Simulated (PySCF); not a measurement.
PySCF input for C₃H₃F₃, SMILES F[C@H]1CC1(F)F, M06-2X/def2-TZVP. The structure is a stationary point at r2SCAN-D4/def2-SVP. The structure was generated by enumeration; whether it is a known compound was not checked.

```python
import numpy as np
from pyscf import gto, scf, dft, lo
from pyscf.data import radii
from pyscf.prop.polarizability import rks as pol

mol = gto.M(
    atom='''
    F     1.69008002   -0.07026354   -0.89275875
    C     0.95741989    0.21997563    0.21052468
    C    -0.10016919    1.31328851    0.08350424
    C    -0.48477767   -0.11774617    0.19232200
    F    -0.98832626   -0.73962366   -0.88191266
    F    -1.06713271   -0.56270927    1.32015681
    H     1.51785849    0.12679983    1.14873970
    H    -0.26477627    1.97786262    0.93636260
    H    -0.19950969    1.75559814   -0.91257662
    ''',
    basis='def2-TZVP',
    charge=0,
    spin=0,
    max_memory=1600,
    verbose=4,
)
mf = dft.RKS(mol, xc='m06-2x').density_fit(auxbasis='def2-universal-jkfit')
mf.grids.level = 4
mf.conv_tol = 1e-10
mf.max_cycle = 100
mf.kernel()
mf.analyze()

# [left out here: the lines that compute and print the populations, bond orders and multipoles]
```

Output:

```
[...]
MO #128 energy= 3.26467042856013   occ= 0
MO #129 energy= 3.29059944746401   occ= 0
MO #130 energy= 3.34916709326704   occ= 0
MO #131 energy= 3.37846256918618   occ= 0
MO #132 energy= 3.42574242482653   occ= 0
MO #133 energy= 3.45706077990824   occ= 0
MO #134 energy= 3.49823148066866   occ= 0
MO #135 energy= 3.54893093144335   occ= 0
MO #136 energy= 3.63776767670671   occ= 0
MO #137 energy= 3.69637915558688   occ= 0
MO #138 energy= 3.71115398321774   occ= 0
MO #139 energy= 3.75516285265025   occ= 0
MO #140 energy= 3.80865595927863   occ= 0
MO #141 energy= 3.81843525998318   occ= 0
MO #142 energy= 3.90305773431658   occ= 0
MO #143 energy= 3.92573440491806   occ= 0
MO #144 energy= 3.94061332027925   occ= 0
MO #145 energy= 3.9657774931133    occ= 0
MO #146 energy= 3.98901236415825   occ= 0
MO #147 energy= 4.03402223233786   occ= 0
MO #148 energy= 4.05665960696417   occ= 0
MO #149 energy= 4.06979713607838   occ= 0
MO #150 energy= 4.08040179624065   occ= 0
MO #151 energy= 4.11618057035221   occ= 0
MO #152 energy= 4.14647304416632   occ= 0
MO #153 energy= 4.24541389214681   occ= 0
MO #154 energy= 4.34703554342158   occ= 0
MO #155 energy= 4.37540291795902   occ= 0
MO #156 energy= 4.44235966404313   occ= 0
MO #157 energy= 4.64451902857543   occ= 0
MO #158 energy= 4.68398684816287   occ= 0
MO #159 energy= 4.80684737701001   occ= 0
MO #160 energy= 5.09037816739335   occ= 0
MO #161 energy= 5.30413340924487   occ= 0
MO #162 energy= 5.51379200683611   occ= 0
MO #163 energy= 6.89592509694333   occ= 0
MO #164 energy= 6.89767067827423   occ= 0
MO #165 energy= 6.90063845566326   occ= 0
MO #166 energy= 6.90158762233763   occ= 0
MO #167 energy= 6.90242340093521   occ= 0
MO #168 energy= 6.91437865021341   occ= 0
MO #169 energy= 6.91668935835194   occ= 0
MO #170 energy= 6.94559191875277   occ= 0
MO #171 energy= 6.97338033111568   occ= 0
MO #172 energy= 7.00801982936582   occ= 0
MO #173 energy= 7.01955998117295   occ= 0
MO #174 energy= 7.06575161072774   occ= 0
MO #175 energy= 7.10825172216179   occ= 0
MO #176 energy= 7.21208912045278   occ= 0
MO #177 energy= 7.25265260069191   occ= 0
MO #178 energy= 7.29690256137283   occ= 0
MO #179 energy= 7.31900368067137   occ= 0
MO #180 energy= 7.35145879373674   occ= 0
MO #181 energy= 7.427859502184     occ= 0
MO #182 energy= 7.45773557710518   occ= 0
MO #183 energy= 7.72952297090622   occ= 0
MO #184 energy= 8.32317579234892   occ= 0
MO #185 energy= 8.37685654668195   occ= 0
MO #186 energy= 8.38613972124117   occ= 0
MO #187 energy= 8.39567479998613   occ= 0
MO #188 energy= 8.40356894493291   occ= 0
MO #189 energy= 8.50184363979411   occ= 0
MO #190 energy= 8.73573728735872   occ= 0
MO #191 energy= 8.79030801896199   occ= 0
MO #192 energy= 8.80027068616189   occ= 0
MO #193 energy= 8.8532555290586    occ= 0
MO #194 energy= 8.88565512615498   occ= 0
MO #195 energy= 8.94536708622545   occ= 0
MO #196 energy= 8.97442456794352   occ= 0
MO #197 energy= 8.99458724256366   occ= 0
MO #198 energy= 9.01918532319512   occ= 0
MO #199 energy= 22.4328856173342   occ= 0
MO #200 energy= 22.5555293721879   occ= 0
MO #201 energy= 22.8604447400942   occ= 0
MO #202 energy= 57.2829591759699   occ= 0
MO #203 energy= 57.4142786681364   occ= 0
MO #204 energy= 57.4991533078803   occ= 0
 ** Mulliken pop on meta-lowdin orthogonal AOs  **
 ** Mulliken pop  **
pop of  0 F 1s            1.99999
pop of  0 F 2s            1.83352
pop of  0 F 3s            0.00435
pop of  0 F 4s            0.00056
pop of  0 F 5s            0.00002
pop of  0 F 2px           1.82956
pop of  0 F 2py           1.93674
pop of  0 F 2pz           1.66809
pop of  0 F 3px           0.00321
pop of  0 F 3py           0.00294
pop of  0 F 3pz           0.00228
pop of  0 F 4px           0.00031
pop of  0 F 4py           0.00034
pop of  0 F 4pz           0.00029
pop of  0 F 3dxy          0.00058
pop of  0 F 3dyz          0.00116
pop of  0 F 3dz^2         0.00184
pop of  0 F 3dxz          0.00267
pop of  0 F 3dx2-y2       0.00062
pop of  0 F 4dxy          0.00005
pop of  0 F 4dyz          0.00009
pop of  0 F 4dz^2         0.00018
pop of  0 F 4dxz          0.00024
pop of  0 F 4dx2-y2       0.00006
pop of  0 F 4f-3          0.00001
pop of  0 F 4f-2          0.00006
pop of  0 F 4f-1          0.00004
pop of  0 F 4f+0          0.00005
pop of  0 F 4f+1          0.00013
pop of  0 F 4f+2          0.00006
pop of  0 F 4f+3          0.00001
pop of  1 C 1s            1.99995
pop of  1 C 2s            0.94372
pop of  1 C 3s            0.00535
pop of  1 C 4s            0.00098
pop of  1 C 5s            0.00016
pop of  1 C 2px           0.88953
pop of  1 C 2py           1.09179
pop of  1 C 2pz           0.87205
pop of  1 C 3px           0.00809
pop of  1 C 3py           0.00336
pop of  1 C 3pz           0.00783
pop of  1 C 4px           0.00070
pop of  1 C 4py           0.00023
pop of  1 C 4pz           0.00064
pop of  1 C 3dxy          0.00293
pop of  1 C 3dyz          0.00219
pop of  1 C 3dz^2         0.00520
pop of  1 C 3dxz          0.00162
pop of  1 C 3dx2-y2       0.00281
pop of  1 C 4dxy          0.00019
pop of  1 C 4dyz          0.00024
pop of  1 C 4dz^2         0.00021
pop of  1 C 4dxz          0.00072
pop of  1 C 4dx2-y2       0.00017
pop of  1 C 4f-3          0.00041
pop of  1 C 4f-2          0.00023
pop of  1 C 4f-1          0.00015
pop of  1 C 4f+0          0.00030
pop of  1 C 4f+1          0.00110
pop of  1 C 4f+2          0.00049
pop of  1 C 4f+3          0.00033
pop of  2 C 1s            1.99995
pop of  2 C 2s            1.00995
pop of  2 C 3s            0.00274
pop of  2 C 4s            0.00166
pop of  2 C 5s            0.00013
pop of  2 C 2px           1.11482
pop of  2 C 2py           0.97842
pop of  2 C 2pz           1.15928
pop of  2 C 3px           0.00227
pop of  2 C 3py           0.00562
pop of  2 C 3pz           0.00365
pop of  2 C 4px           0.00026
pop of  2 C 4py           0.00057
pop of  2 C 4pz           0.00078
pop of  2 C 3dxy          0.00176
pop of  2 C 3dyz          0.00069
pop of  2 C 3dz^2         0.00321
pop of  2 C 3dxz          0.00038
pop of  2 C 3dx2-y2       0.00223
pop of  2 C 4dxy          0.00025
pop of  2 C 4dyz          0.00059
pop of  2 C 4dz^2         0.00033
pop of  2 C 4dxz          0.00031
pop of  2 C 4dx2-y2       0.00019
pop of  2 C 4f-3          0.00026
pop of  2 C 4f-2          0.00016
pop of  2 C 4f-1          0.00121
pop of  2 C 4f+0          0.00013
pop of  2 C 4f+1          0.00008
pop of  2 C 4f+2          0.00050
pop of  2 C 4f+3          0.00030
pop of  3 C 1s            1.99996
pop of  3 C 2s            0.84498
pop of  3 C 3s            0.00869
pop of  3 C 4s            0.00049
pop of  3 C 5s            0.00019
pop of  3 C 2px           0.94758
pop of  3 C 2py           0.95026
pop of  3 C 2pz           0.64188
pop of  3 C 3px           0.00854
pop of  3 C 3py           0.00780
pop of  3 C 3pz           0.01196
pop of  3 C 4px           0.00053
pop of  3 C 4py           0.00029
pop of  3 C 4pz           0.00043
pop of  3 C 3dxy          0.00328
pop of  3 C 3dyz          0.00307
pop of  3 C 3dz^2         0.00663
pop of  3 C 3dxz          0.00306
pop of  3 C 3dx2-y2       0.00444
pop of  3 C 4dxy          0.00019
pop of  3 C 4dyz          0.00049
pop of  3 C 4dz^2         0.00030
pop of  3 C 4dxz          0.00064
pop of  3 C 4dx2-y2       0.00020
pop of  3 C 4f-3          0.00049
pop of  3 C 4f-2          0.00040
pop of  3 C 4f-1          0.00062
pop of  3 C 4f+0          0.00064
pop of  3 C 4f+1          0.00064
pop of  3 C 4f+2          0.00037
pop of  3 C 4f+3          0.00049
pop of  4 F 1s            1.99999
pop of  4 F 2s            1.82944
pop of  4 F 3s            0.00478
pop of  4 F 4s            0.00065
pop of  4 F 5s            0.00003
pop of  4 F 2px           1.88506
pop of  4 F 2py           1.85542
pop of  4 F 2pz           1.68037
pop of  4 F 3px           0.00356
pop of  4 F 3py           0.00290
pop of  4 F 3pz           0.00237
pop of  4 F 4px           0.00033
pop of  4 F 4py           0.00033
pop of  4 F 4pz           0.00043
pop of  4 F 3dxy          0.00089
pop of  4 F 3dyz          0.00241
pop of  4 F 3dz^2         0.00213
pop of  4 F 3dxz          0.00189
pop of  4 F 3dx2-y2       0.00060
pop of  4 F 4dxy          0.00011
pop of  4 F 4dyz          0.00023
pop of  4 F 4dz^2         0.00024
pop of  4 F 4dxz          0.00018
pop of  4 F 4dx2-y2       0.00005
pop of  4 F 4f-3          0.00001
pop of  4 F 4f-2          0.00009
pop of  4 F 4f-1          0.00011
pop of  4 F 4f+0          0.00006
pop of  4 F 4f+1          0.00008
pop of  4 F 4f+2          0.00005
pop of  4 F 4f+3          0.00002
pop of  5 F 1s            1.99999
pop of  5 F 2s            1.83206
pop of  5 F 3s            0.00478
pop of  5 F 4s            0.00072
pop of  5 F 5s            0.00003
pop of  5 F 2px           1.86752
pop of  5 F 2py           1.90334
pop of  5 F 2pz           1.65816
pop of  5 F 3px           0.00302
pop of  5 F 3py           0.00314
pop of  5 F 3pz           0.00211
pop of  5 F 4px           0.00034
pop of  5 F 4py           0.00033
pop of  5 F 4pz           0.00044
pop of  5 F 3dxy          0.00072
pop of  5 F 3dyz          0.00175
pop of  5 F 3dz^2         0.00239
pop of  5 F 3dxz          0.00231
pop of  5 F 3dx2-y2       0.00052
pop of  5 F 4dxy          0.00009
pop of  5 F 4dyz          0.00017
pop of  5 F 4dz^2         0.00027
pop of  5 F 4dxz          0.00022
pop of  5 F 4dx2-y2       0.00005
pop of  5 F 4f-3          0.00001
pop of  5 F 4f-2          0.00008
pop of  5 F 4f-1          0.00008
pop of  5 F 4f+0          0.00007
pop of  5 F 4f+1          0.00012
pop of  5 F 4f+2          0.00005
pop of  5 F 4f+3          0.00001
pop of  6 H 1s            0.85505
pop of  6 H 2s            0.00619
pop of  6 H 3s            0.00320
pop of  6 H 2px           0.00061
pop of  6 H 2py           0.00016
pop of  6 H 2pz           0.00070
pop of  7 H 1s            0.84356
pop of  7 H 2s            0.00526
pop of  7 H 3s            0.00279
pop of  7 H 2px           0.00009
pop of  7 H 2py           0.00043
pop of  7 H 2pz           0.00042
pop of  8 H 1s            0.83636
pop of  8 H 2s            0.00565
pop of  8 H 3s            0.00291
pop of  8 H 2px           0.00008
pop of  8 H 2py           0.00033
pop of  8 H 2pz           0.00056
 [note: PySCF takes these on meta-Lowdin orbitals]
 ** Mulliken atomic charges  **
charge of    0F =     -0.29005
charge of    1C =      0.15632
charge of    2C =     -0.29269
charge of    3C =      0.55048
charge of    4F =     -0.27483
charge of    5F =     -0.28487
charge of    6H =      0.13409
charge of    7H =      0.14745
charge of    8H =      0.15411
Dipole moment(X, Y, Z, Debye):  0.50770,  1.97111,  1.12575
Mulliken charges [-0.2035  0.0441 -0.3381  0.3992 -0.1839 -0.1925  0.1422  0.1593  0.1732] spin [0. 0. 0. 0. 0. 0. 0. 0. 0.]
lowdin charges [ 0.1454 -0.2861 -0.1744 -0.5093  0.195   0.1796  0.1442  0.1485  0.157 ] spin [0. 0. 0. 0. 0. 0. 0. 0. 0.]
meta_lowdin charges [-0.2901  0.1563 -0.2927  0.5505 -0.2748 -0.2849  0.1341  0.1474  0.1541] spin [0. 0. 0. 0. 0. 0. 0. 0. 0.]
IAO charges [-0.2984  0.1338 -0.3544  0.5712 -0.2833 -0.2941  0.1633  0.1773  0.1845] spin [0. 0. 0. 0. 0. 0. 0. 0. 0.]
bond order F1-C2: Mayer 1.014, Wiberg (Lowdin) 1.697
bond order C2-C3: Mayer 0.882, Wiberg (Lowdin) 1.215
bond order C2-C4: Mayer 0.986, Wiberg (Lowdin) 1.201
bond order C3-C4: Mayer 0.977, Wiberg (Lowdin) 1.246
bond order C4-F5: Mayer 1.081, Wiberg (Lowdin) 1.734
bond order C4-F6: Mayer 1.056, Wiberg (Lowdin) 1.719
bond order C2-H7: Mayer 0.964, Wiberg (Lowdin) 0.850
bond order C3-H8: Mayer 0.932, Wiberg (Lowdin) 0.860
bond order C3-H9: Mayer 0.939, Wiberg (Lowdin) 0.849
dipole / D [0.5077 1.9711 1.1258] traceless quadrupole (Buckingham) / D A [[-2.7941 -1.7765  4.3309]
 [-1.7765  3.2808  0.0612]
 [ 4.3309  0.0612 -0.4866]]
ESP charges [-0.1702  0.0176 -0.4382  0.4133 -0.1746 -0.2075  0.1524  0.1907  0.2165]
Isotropic polarizability 34.9828557046
Polarizability anisotropy 0.911676721839
```

Self-consistency was reached. The polarizability is in bohr³. The anisotropy that PySCF prints uses only the diagonal elements of the tensor, so it depends on the molecule's orientation. Here the off-diagonal elements are not small (xy −0.382, xz −0.695, yz 0.100), and the true, rotation-invariant anisotropy is considerably larger than the printed value.
